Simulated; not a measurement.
The numbers below are computed, except where a source is named.
Rf3+, 101 electrons, occupied as [Rn] 5f14 7s1. Level of theory: Dirac Kohn-Sham, LDA (Slater exchange, Perdew-Wang correlation), spin-unpolarised, spherical densities, finite nucleus; Fermi nuclear charge, rms radius 5.95 fm (estimated from 0.836 A^(1/3) + 0.57 fm) (a radial shooting solver on a logarithmic mesh with Libxc functionals).

Unscreened Slater integrals over Kohn-Sham orbitals (cm^-1). Large and small components are both included.

F0(7s1/2,7s1/2): 73337
F0(7s1/2,5f7/2): 92264
G3(7s1/2,5f7/2): 5406.3
F0(7s1/2,5f5/2): 92519
G3(7s1/2,5f5/2): 5146.2
F0(7s1/2,6p3/2): 87184
G1(7s1/2,6p3/2): 13399
F0(5f7/2,5f7/2): 209840
F2(5f7/2,5f7/2): 104460
F4(5f7/2,5f7/2): 68485
F6(5f7/2,5f7/2): 50415
F0(5f7/2,5f5/2): 212880
F2(5f7/2,5f5/2): 106010
F4(5f7/2,5f5/2): 69544
G2(5f7/2,5f5/2): 105790
G4(5f7/2,5f5/2): 69423
G6(5f7/2,5f5/2): 51130
F0(5f7/2,6p3/2): 152660
F2(5f7/2,6p3/2): 62555
G2(5f7/2,6p3/2): 35387
G4(5f7/2,6p3/2): 26886
F0(5f5/2,5f5/2): 216040
F2(5f5/2,5f5/2): 107740
F4(5f5/2,5f5/2): 70746
F0(5f5/2,6p3/2): 153660
F2(5f5/2,6p3/2): 61623
G2(5f5/2,6p3/2): 33316
G4(5f5/2,6p3/2): 25554
F0(6p3/2,6p3/2): 131230
F2(6p3/2,6p3/2): 71944

The run behind this took 0.33 s (wall time) on one thread (processor not recorded).
